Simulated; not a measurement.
Values are calculated unless marked as measured or tabulated.
Bk, 97 electrons, occupied as [Rn] 5f9.5 7s1.5 (fractional occupations, a model configuration).

Code: a radial shooting solver on a logarithmic mesh with Libxc functionals. Model: non-relativistic Kohn-Sham, PBE, spin-polarised, spherical densities, point nucleus; open shells are filled with parallel spins first (spin-orbit coupling, left out, can overturn this in heavy ions); relativity is left out, which matters for an element this heavy.

Energy parts (eV):
| part | energy |
|---|---|
| total | -791982.04 |
| kinetic | 791830.25 |
| electron-nucleus | -1879637.82 |
| Hartree | 308762.52 |
| exchange-correlation | -12936.99 |

Orbitals (lengths in bohr, moments of r in powers of bohr):
orbital  occ.  eigenvalue (eV)       <r^4>      <r>
1s up       1        -112126.9   2.647e-07  0.01558
1s down     1        -112126.9   2.647e-07  0.01558
2s up       1        -19650.99  0.00004106  0.06509
2s down     1        -19650.93  0.00004106  0.06509
2p up       3        -19047.18  0.00002537  0.05485
2p down     3        -19047.15  0.00002537  0.05485
3s up       1        -5031.780    0.001299   0.1614
3s down     1        -5031.018    0.001299   0.1614
3p up       3        -4732.901    0.001120   0.1528
3p down     3        -4732.201    0.001120   0.1528
3d up       5        -4174.456   0.0007067   0.1321
3d down     5        -4173.943   0.0007066   0.1321
4s up       1        -1297.526     0.02414   0.3411
4s down     1        -1297.246     0.02412   0.3411
4p up       3        -1156.912     0.02454   0.3396
4p down     3        -1156.611     0.02452   0.3395
4d up       5        -894.0291     0.02478   0.3338
4d down     5        -893.6639     0.02474   0.3337
4f up       7        -527.6738     0.02341   0.3167
4f down     7        -527.0893     0.02335   0.3166
5s up       1        -278.6036      0.4057   0.6950
5s down     1        -276.1221      0.4034   0.6939
5p up       3        -222.3851      0.4839   0.7214
5p down     3        -219.8010      0.4812   0.7202
5d up       5        -123.1795      0.7643   0.7931
5d down     5        -120.4079      0.7627   0.7919
6s up       1         -35.3417       11.82    1.593
6s down     1         -33.5905       12.49    1.612
6p up       3         -20.3505       21.59    1.817
6p down     3         -18.9902       23.35    1.848
5f up       7          -8.9529       5.636    1.136
5f down   2.5          -6.3213       7.062    1.166
7s up       1          -2.8948        1254    4.995
7s down   0.5          -2.5473        1383    5.091

The highest occupied level is 7s down at -2.547 eV. Summed over all electrons, <r^2> = 103.0 bohr^2, which gives a Langevin (diamagnetic) susceptibility term of -81.6 x 10^-6 cm^3/mol. The electron density at the nucleus is 6.599e+05 e/bohr^3.

Cost: the run behind this took 0.23 s of wall time on one thread (processor not recorded).
